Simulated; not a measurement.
`[F][SnH2][F]` + `OC(F)(F)F` → `[F][SnH2][O]C(F)(F)F` + H–F  (ligand exchange at the Sn–F bond)

Program: an electronic-structure code. Geometries: PBE0-D4/def2-TZVP. ΔE: electronic, gas phase. CBS: MP2 limit from def2 TZ/QZ plus the TZ coupled-cluster correction, frozen cores. This one scheme is used for every species. Functionals use def2-TZVPP. def2 core potentials past Kr. For Sn outer-core shells are correlated without core-valence functions, which leaves a few kJ/mol of doubt a bond. One conformer a species, not always the lowest.

`[F][SnH2][F]`:

```xyz
5

F    -1.564   -0.706    0.600
Sn    0.126    0.018    0.086
F    -0.127    0.460   -1.754
H     1.247   -1.248    0.143
H     0.317    1.476    0.925
```

`OC(F)(F)F`:

Z-matrix (Å, degrees):
```
C
F 1 1.340
F 1 1.319 2 108.6
O 1 1.341 2 112.3 3 -120.0
F 1 1.340 2 106.5 3 116.8
H 4 0.964 1 109.1 2 -59.9
```

`[F][SnH2][O]C(F)(F)F`:

Z-matrix (Å, degrees):
```
Sn
O 1 1.988
F 1 1.906 2 103.4
H 1 1.687 2 102.9 3 -111.2
H 1 1.689 2 109.6 3 114.5
C 2 1.317 1 122.6 3 -90.4
F 6 1.348 2 112.3 1 -79.0
F 6 1.328 2 111.0 1 160.8
F 6 1.353 2 112.5 1 40.3
```

H–F:

Z-matrix (Å, degrees):
```
F
H 1 0.920
```

**Question.** Is it downhill or uphill in electronic energy at CCSD(T)/CBS, and by how much? (An estimate is asked.)

**Answer.** Computed: Uphill: ΔE = +13.6 kJ/mol.

**Question.** What do these levels give: PBE-D4, ωB97M-V, r2SCAN, PBE0, HF/def2-QZVPP, MP2/CBS(def2)? (An estimate is asked.)

**Answer.** The program gave: PBE-D4 22.9, ωB97M-V 21.1, r2SCAN 25.7, PBE0 26.0, HF/def2-QZVPP 31.4, MP2/CBS(def2) 11.1 kJ/mol.

Largest T1 diagnostic among the species: 0.014.

In def2-TZVPP, CCSD(T) changes the Hartree–Fock value by −16.4 kJ/mol (the triples alone add −2.0 kJ/mol) and MP2 changes it by −18.8 kJ/mol. The D4 term adds −8.8 kJ/mol with B3LYP and −5.0 kJ/mol with PBE0; it sums over pairs of atoms, weighted by their polarisabilities, and B3LYP, whose exchange is more repulsive, gets the larger term.

B3LYP here is the variant with VWN-RPA as its local correlation; programs differ in this.

Wall-clock times of runs on species here (2 to 9 atoms): CCSD(T)/def2-QZVPP single point, 0.75 s on 2 threads; B97M-V/def2-TZVPP single point (3 runs), 0.45 to 3.9 s each on 2 threads; PBE0-D4/def2-TZVP vibrational analysis (3 runs), 1.2 to 60 s each on 2 threads; CCSD(T)/def2-TZVPP single point (4 runs), 0.25 to 26 s each on 2 threads, plus one NVIDIA H100 GPU for one of the runs. The processor was AMD EPYC 7R13 (where recorded). Some hosts and some GPUs were shared with other jobs. The program was a development build.
